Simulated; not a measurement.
## A correction line for B3LYP-D4/def2-TZVPP: atomisation enthalpy at 298 K

The atomisation enthalpy at 298 K in kJ/mol of 8 N-containing molecules: x at B3LYP-D4/def2-TZVPP, y from tabulated heats of molecules and atoms (CRC Handbook of Chemistry and Physics). Shapes, held fixed at every level: PBE0-D4/def2-TZVP. Flexible molecules stand in one conformer, not always the lowest. Computed values hold a harmonic thermal term (PBE0-D4/def2-TZVP) and the atoms' spin-orbit lowering. Programs: an electronic-structure code.

| molecule | x (kJ/mol) | y (kJ/mol) |
| --- | --- | --- |
| C2H4N2S2 (dithiooxamide) | 3738 | 3722 |
| C4H4N2 (succinonitrile) | 4482 | 4475 |
| C3H7NO (dimethylformamide) | 4610 | 4591 |
| C3H7NO (propionamide) | 4667 | 4657 |
| C4H7N (isobutyronitrile) | 4840 | 4843 |
| C4H9N (pyrrolidine) | 5307 | ? |
| C4H9NO (dimethylacetamide) | 5796 | 5779 |
| C6H9N (cyclopentanecarbonitrile) | 6672 | 6692 |

**Question.** Fit y = c + s·x to the known rows and predict y for C4H9N.

**Answer.** 
1. Means of the 7 rows: x = 4972.14, y = 4965.6.
2. Σ(Δx)² = 5573325, Σ(Δx·Δy) = 5626029, so the slope is 5626029/5573325 = 1.0095.
3. Intercept: 4965.6 − (1.0095) × 4972.14 = -53.8. The largest residual of the fit is 18.
4. C4H9N: -53.8 + 1.0095 × 5307 = 5304 kJ/mol.

The tabulated heats give 5306 kJ/mol, so the prediction is off by -2 kJ/mol, within the largest residual. Uncorrected, B3LYP-D4/def2-TZVPP misses C4H9N by +1 kJ/mol, and the other rows by 13 on average. The line makes this one worse. Left out in turn, the other rows are missed by 13 kJ/mol on average, no better than no correction.

Time and hardware: 16 timed runs behind this (inputs of 10 to 16 atoms) took 2.8 s to 6.2 min of wall time each (median 58 s), on 2 to 4 threads of various AMD EPYC, Arm Neoverse and Intel Xeon processors, plus one NVIDIA H100 GPU for 4 of the runs. The hosts and some GPUs were shared, so the times are rough. The program was a development build.
